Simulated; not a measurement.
Values are calculated unless marked as measured or tabulated.
All-electron atom: Pu in [Rn] 5f6 7s1 7p1 (not the ground configuration). Code: a radial shooting solver on a logarithmic mesh with Libxc functionals. Model: Dirac Kohn-Sham, PBE, spin-unpolarised, spherical densities, point nucleus; open shells are shared between the two j in proportion to 2j + 1.

Unscreened Slater integrals over Kohn-Sham orbitals (hartree). Large and small components are both included.

integral,value
"F0(7p3/2,7p3/2)",0.14428
"F2(7p3/2,7p3/2)",0.077731
"F0(7p3/2,7p1/2)",0.15470
"G2(7p3/2,7p1/2)",0.078980
"F0(7p3/2,5f7/2)",0.18709
"F2(7p3/2,5f7/2)",0.026722
"G2(7p3/2,5f7/2)",0.0072908
"G4(7p3/2,5f7/2)",0.0062374
"F0(7p3/2,5f5/2)",0.18751
"F2(7p3/2,5f5/2)",0.025362
"G2(7p3/2,5f5/2)",0.0065625
"G4(7p3/2,5f5/2)",0.0056873
"F0(7p1/2,7p1/2)",0.16874
"F0(7p1/2,5f7/2)",0.21744
"G4(7p1/2,5f7/2)",0.0092969
"F0(7p1/2,5f5/2)",0.21804
"G2(7p1/2,5f5/2)",0.0098712
"F0(5f7/2,5f7/2)",0.63692
"F2(5f7/2,5f7/2)",0.30459
"F4(5f7/2,5f7/2)",0.19525
"F6(5f7/2,5f7/2)",0.14210
"F0(5f7/2,5f5/2)",0.64972
"F2(5f7/2,5f5/2)",0.31168
"F4(5f7/2,5f5/2)",0.20007
"G2(5f7/2,5f5/2)",0.31130
"G4(5f7/2,5f5/2)",0.19989
"G6(5f7/2,5f5/2)",0.14557
"F0(5f5/2,5f5/2)",0.66311
"F2(5f5/2,5f5/2)",0.31941
"F4(5f5/2,5f5/2)",0.20539

Timing: the calculation behind this took 0.25 s (wall time) on one thread (processor not recorded).
